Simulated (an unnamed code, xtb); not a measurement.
# Isomers of C2H7FSi in order of energy

3 gas-phase structures of C2H7FSi, found in a search over its isomers (lower ones may exist). Each was relaxed with GFN2-xTB; where two conformers were screened, the lower at r2SCAN-D4/def2-SVP is listed:

A. `C[SiH](C)F`, a singlet
B. `FCC[SiH3]`, a singlet
C. `CC[SiH2]F`, a singlet

Problem. Make a reasoned guess at their ranking by r2SCAN-D4/def2-SVP single-point energy.

Solution. Calculated order at r2SCAN-D4/def2-SVP: A (0.0), C (14.8), B (59.1) kcal/mol.

Energies above the lowest of each column, in kcal/mol; the last columns are at PBE0-D3(BJ)/pcseg-1 geometries:

```csv
structure,GFN2-xTB,HF/STO-3G,r2SCAN-D4/def2-SVP,PBE0-D3(BJ)/pcseg-1,CCSD(T)/def2-SVP + ΔMP2/def2-TZVPP
A,4.3,0.0,0.0,0.0,0.0
C,0.0,13.8,14.8,14.2,14.3
B,41.5,32.2,59.1,58.4,64.1
```

CCSD(T)/def2-SVP + ΔMP2/def2-TZVPP puts A lowest; GFN2-xTB picks C. Flexible structures stand in one conformer each, not always the lowest. The ΔMP2 step shifts differences by up to 6.5 kcal/mol, which makes them less sure. ΔMP2 is the change of the MP2 energy from the smaller to the larger basis.

Programs: unnamed code, xtb 6.7.1.

Wall-clock times with 11 atoms in the input: unnamed code (18 runs), 0.1 to 84 s each. They ran on 2 threads of Arm Neoverse V2. The times give a sense of scale. The hosts were shared with other jobs. The unnamed code was a development build.
